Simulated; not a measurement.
SiMeF3 (CH₃F₃Si), relaxed as a singlet with RKS PBE-D4/def2-SVP, starting from the GFN2-xTB geometry. Force threshold 0.02 eV/Å.

Start:

```xyz
8

Si   -0.283   -0.158   -0.773
C     0.349    0.194    0.952
H     0.441   -0.719    1.533
H    -0.322    0.860    1.490
H     1.328    0.666    0.925
F    -0.499    1.134   -1.669
F    -1.685   -0.901   -0.813
F     0.673   -1.076   -1.645
```

(1) Estimate the energy that the relaxation releases and the steps that it takes.

(2) Does the start keep its bonding and symmetry?

(3) Predict the relaxed structure.

Answers

(1) 3.3 kcal/mol, in 5 steps; 4 s on 4 threads of Arm Neoverse V2 on a shared host. No frequencies were taken in this run, so the end may be a saddle point.

(2) By distances, no bond broke or formed. The bond that changes most is Si1–F7, from 1.59 to 1.62 Å (atoms count from 1). Point group C3 at the start, C3v at the end, both within 0.05 Å; within 0.015 Å the end is C3.

(3) 
```csv
atom,x (Å),y (Å),z (Å)
Si1,-0.285,-0.159,-0.776
C2,0.339,0.189,0.924
H3,0.449,-0.752,1.498
H4,-0.364,0.850,1.468
H5,1.326,0.690,0.881
F6,-0.470,1.200,-1.640
F7,-1.724,-0.904,-0.750
F8,0.728,-1.114,-1.606
```
Bond lengths: 3 × F–Si 1.62 Å; 1 × C–Si 1.84 Å; 3 × C–H 1.11 Å.
